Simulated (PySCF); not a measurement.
## Dipole moment and polarisability of `C#C/C(=C\F)CF`

C₅H₄F₂.
Geometry (GFN2-xTB, Å), atoms numbered from 1 in this order:
```
atom  x, y, z in Å
C1    -1.0096    2.2495    0.2008
C2    -0.4487    1.1924    0.1098
C3     0.2174   -0.0512    0.0007
C4     1.5441   -0.1652    0.0220
F5     2.3524    0.8933    0.1488
C6    -0.6737   -1.2542   -0.1476
F7     0.0496   -2.4117   -0.2495
H8    -1.4922    3.1775    0.2804
H9     2.0821   -1.0975   -0.0589
H10   -1.3327   -1.3585    0.7232
H11   -1.2832   -1.1718   -1.0559
```

Level: PBE0/def2-SVPD (PySCF), static field, nuclei fixed, core orbitals frozen in the response. The polarisability tensor in these axes (au):

```
x    71.17 -12.33  -0.47
y   -12.33  72.46   2.90
z    -0.47   2.90  40.96
```

Question: What are the eigenvalues, a third of the trace, and Δα (Δα² = ½Σ(αi − αj)² over the three pairs)?

Answer: Principal values 40.68, 59.61 and 84.30 au; mean 61.53 au = 9.12 Å³ = 10.14 × 10⁻⁴⁰ C²·m²/J; Δα = 37.89 au (62 % of the mean).

Question: What is the dipole moment, and where does it point?

Answer: (-1.44, 0.17, -0.02) D, 1.45 D in size, pointing from the negative to the positive side. Measured along this direction, the outermost atoms are F5 and H9 at the negative end and H8 at the positive end.

Question: What would n − 1 = 2πNα be for an ideal gas of these molecules at 500 K and 1 atm, electronic part alone?

Answer: N = p/kT = 1.4678 × 10¹⁹ cm⁻³, so n − 1 = 2π × N × 9.12 × 10⁻²⁴ cm³ = 841 × 10⁻⁶ at long wavelengths, for an ideal gas.

Question: What are the principal values of the traceless quadrupole moment, Θ = ½Σq(3rr − r²1), about the centre of nuclear charge?

Answer: -5.17, -1.42, 6.59 D·Å. The values depend on the origin, since the dipole doesn't vanish. The electronic extent ⟨r²⟩ about the same centre is 815 bohr², a root-mean-square distance of 2.10 Å for the 52 electrons.

Question: Find the Langevin capture rate constant for H3O+ (19.018 u) meeting this molecule (102.028 u), k = 2.342 × 10⁻⁹ cm³/s × √(α in Å³ / reduced mass in u).

Answer: The reduced mass is 16.03 u, so k = 1.77 × 10⁻⁹ cm³/s. The formula leaves out the permanent dipole, which adds to the capture rate.

One conformer (not necessarily the lowest) at the GFN2-xTB geometry, without solvent, vibrations or thermal averaging.

Run time: the TDDFT PBE0/def2-SVPD run behind this (11 atoms in its input) took 40 s on one thread of Arm Neoverse N1, with a peak memory of 0.71 GiB. The host was shared, so the time is rough.
